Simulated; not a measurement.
Start from `O=CBO[SiH3]` and change one atom or group to get `CCBO[SiH3]`.

PBE0-D4/def2-TZVP geometries, multiplicity 1. Each molecule was computed in one conformer, which needn't be the lowest.

```csv
property,`O=CBO[SiH3]`
zero-point energy (PBE0-D4/def2-TZVP) / kJ/mol,163.2
HOMO energy (PBE/def2-TZVPP) / eV,-5.87
HOMO–LUMO gap (B3LYP/def2-TZVPP) / eV,4.29
size of the dipole moment (B3LYP/def2-TZVPP) / D,1.16
HOMO–LUMO gap (PBE0/def2-TZVPP) / eV,4.73
HOMO energy (PBE0/def2-TZVPP) / eV,-7.37
```

Problem. Give the same properties after the change, and the shifts. (Estimate.)

Solution. The calculation gave: 
| property | `CCBO[SiH3]` | shift |
| --- | --- | --- |
| zero-point energy (PBE0-D4/def2-TZVP) / kJ/mol | 283.1 | 119.9 |
| HOMO energy (PBE/def2-TZVPP) / eV | -6.66 | -0.79 |
| HOMO–LUMO gap (B3LYP/def2-TZVPP) / eV | 7.46 | 3.17 |
| size of the dipole moment (B3LYP/def2-TZVPP) / D | 0.28 | -0.88 |
| HOMO–LUMO gap (PBE0/def2-TZVPP) / eV | 7.90 | 3.17 |
| HOMO energy (PBE0/def2-TZVPP) / eV | -8.07 | -0.70 |

With PBE0 the HOMO falls by 0.70 eV and the LUMO rises by 2.47 eV, so the gap widens by about 3.17 eV. PBE moves the HOMO by -0.79 eV and ωB97M-V by -0.70 eV. The zero-point energy changes by 119.9 kJ/mol with +12 modes. Dipoles are sizes alone; their direction can turn.

B3LYP here is the variant with VWN-RPA as its local correlation; programs differ in this.

Positive LUMOs are unbound, so they and the gaps depend on the basis.

Wall times of runs on species here (10 to 14 atoms): PBE0-D4/def2-TZVPP single point (2 runs), 2.2 to 3.7 s each; B97M-V/def2-TZVPP single point (2 runs), 8.5 to 11 s each; wB97M-V/def2-TZVPP single point (2 runs), 9.5 to 16 s each; PBE0-D4/def2-TZVP relaxation (2 runs), 24 to 74 s each; PBE0-D4/def2-TZVP vibrational analysis (2 runs), 1.9 to 4 min each. They ran on 4 threads (processor not recorded). The program was a development build.
